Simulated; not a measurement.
Species: neutral mendelevium. Configuration: [Rn] 5f14 7s1 (not the ground configuration). All-electron calculation, scalar-relativistic Kohn-Sham, AM05, spin-polarised, spherical densities, finite nucleus; open shells are filled with parallel spins first (spin-orbit coupling, left out, can overturn this in heavy ions); Fermi nuclear charge, rms radius 5.89 fm (estimated from 0.836 A^(1/3) + 0.57 fm). Program: a radial shooting solver on a logarithmic mesh with Libxc functionals.

X-ray form factor f0, the Fourier transform of the density (f0(0) = 101):

sin(theta)/lambda (1/angstrom),f0 (electrons)
0.05,99.619
0.1,96.192
0.15,91.745
0.2,86.836
0.25,81.818
0.3,76.954
0.4,68.251
0.5,61.086
0.6,55.214
0.8,46.190
1,39.584
1.25,33.344
1.5,28.328
2,20.619

The run behind this took 0.68 s on one thread (processor not recorded).
